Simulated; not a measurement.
Neutral tennessine, configuration [Rn] 5f14 6d10 7p5 6f2 (a chosen configuration; the ground configuration is not known). All-electron calculation, Dirac Kohn-Sham, AM05, spin-unpolarised, spherical densities, finite nucleus; open shells fill j = l - 1/2 first; Fermi nuclear charge, rms radius 6.13 fm (estimated from 0.836 A^(1/3) + 0.57 fm). Program: a radial shooting solver on a logarithmic mesh with Libxc functionals.

X-ray form factor f0, the Fourier transform of the density (f0(0) = 117):

sin(theta)/lambda (1/angstrom)  f0 (electrons)
0.05                                   114.081
0.1                                    110.117
0.15                                   105.097
0.2                                     99.727
0.25                                    94.459
0.3                                     89.453
0.4                                     80.343
0.5                                     72.453
0.6                                     65.729
0.8                                     55.128
1                                       47.230
1.25                                    39.953
1.5                                     34.624
2                                       26.849

Run time: the run behind this took 0.41 s (wall time) on one thread (processor not recorded).
